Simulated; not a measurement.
All-electron atom: Pt I in [Xe] 4f14 5d8 6s2 (not the ground configuration). All-electron calculation, Dirac Kohn-Sham, PBEsol, spin-unpolarised, spherical densities, point nucleus; open shells are shared between the two j in proportion to 2j + 1. Program: a radial shooting solver on a logarithmic mesh with Libxc functionals.

Normalised radial functions P(r) = r R(r) (large component), r in bohr:

r	4f7/2	5p1/2	5p3/2
0.001012	0.0000	0.0089	0.0014
0.001371	0.0000	0.0122	0.0024
0.001858	0.0000	0.0170	0.0043
0.002518	0.0000	0.0239	0.0074
0.003413	0.0000	0.0342	0.0129
0.004625	0.0000	0.0493	0.0220
0.006268	0.0000	0.0714	0.0368
0.008496	0.0001	0.1029	0.0602
0.01151	0.0002	0.1455	0.0953
0.0156	0.0006	0.1988	0.1440
0.02115	0.0017	0.2556	0.2035
0.02866	0.0050	0.2964	0.2602
0.03884	0.0141	0.2859	0.2837
0.05264	0.0373	0.1801	0.2274
0.07135	0.0918	-0.0393	0.0541
0.09747	0.2109	-0.3100	-0.2115
0.1321	0.4239	-0.4230	-0.3938
0.179	0.7440	-0.1869	-0.2759
0.2426	1.1112	0.3219	0.1708
0.3288	1.3773	0.6249	0.5660
0.4457	1.3881	0.2736	0.4057
0.604	1.1263	-0.5345	-0.3021
0.8186	0.7270	-1.1081	-0.9639
1.109	0.3636	-1.0488	-1.0714
1.503	0.1350	-0.6044	-0.7110
2.038	0.0352	-0.2194	-0.3029
2.762	0.0059	-0.0479	-0.0808
3.743	0.0006	-0.0056	-0.0122
5.072	0.0000	-0.0003	-0.0009
6.874	0.0000	0.0000	0.0000
9.316	0.0000	0.0000	0.0000

4f7/2: eigenvalue -71.247 eV, 0 radial nodes, <r> = 0.520 bohr, 90 % of the charge inside 0.839 bohr. 5p1/2: eigenvalue -69.604 eV, 3 radial nodes at r = 0.0681, 0.202, 0.498 bohr, <r> = 1.03 bohr, 90 % of the charge inside 1.50 bohr. 5p3/2: eigenvalue -54.503 eV, 3 radial nodes at r = 0.0764, 0.219, 0.538 bohr, <r> = 1.13 bohr, 90 % of the charge inside 1.65 bohr.

Run time: the run behind this took 0.15 s on one thread (processor not recorded).
